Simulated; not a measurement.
Species: Es10+. Configuration: [Hg] 5f(5/2: 5, 7/2: 0) 6p(1/2: 2, 3/2: 2) (not the ground configuration).

Method: Dirac Kohn-Sham, relativistic LDA (MacDonald-Vosko exchange, VWN5 correlation), spin-unpolarised, spherical densities, finite nucleus; Fermi nuclear charge, rms radius 5.85 fm (estimated from 0.836 A^(1/3) + 0.57 fm); computed with a radial shooting solver on a logarithmic mesh with Libxc functionals.

Energy parts (eV):
| part | energy |
|---|---|
| total | -920768.07 |
| kinetic | 1170703.90 |
| electron-nucleus | -2404490.91 |
| Hartree | 324886.84 |
| exchange-correlation | -11867.90 |

Orbitals (lengths in bohr, moments of r in powers of bohr):
orbital,occ.,eigenvalue (eV),<r^2>
1s1/2,2,-137617.2,0.0002139
2s1/2,2,-26606.54,0.003107
2p1/2,2,-25768.80,0.002100
2p3/2,4,-20315.13,0.003254
3s1/2,2,-7005.121,0.02014
3p1/2,2,-6614.199,0.01791
3p3/2,4,-5331.643,0.02392
3d3/2,4,-4715.374,0.01775
3d5/2,6,-4465.207,0.01933
4s1/2,2,-1983.964,0.09183
4p1/2,2,-1801.967,0.09055
4p3/2,4,-1454.446,0.1164
4d3/2,4,-1165.973,0.1133
4d5/2,6,-1103.475,0.1211
4f5/2,6,-721.6121,0.1098
4f7/2,8,-704.2551,0.1134
5s1/2,2,-584.0351,0.3728
5p1/2,2,-508.5940,0.3961
5p3/2,4,-417.2347,0.5051
5d3/2,4,-305.3493,0.5966
5d5/2,6,-291.2329,0.6371
6s1/2,2,-206.3213,1.502
6p1/2,2,-179.7624,1.705
5f5/2,5,-163.5497,0.9681
5f7/2,0,-160.9566,0.9984
6p3/2,2,-157.9246,2.125

The highest occupied level is 6p3/2 at -157.92 eV. The configuration is held as typed, so some empty levels lie below it. Summed over all electrons, <r^2> = 29.23 bohr^2, which gives a Langevin (diamagnetic) susceptibility term of -23.2 x 10^-6 cm^3/mol. The density falls to 0.001 e/bohr^3 at r = 2.62 bohr.

Timing: the calculation behind this took 0.25 s (wall time) on one thread (processor not recorded).
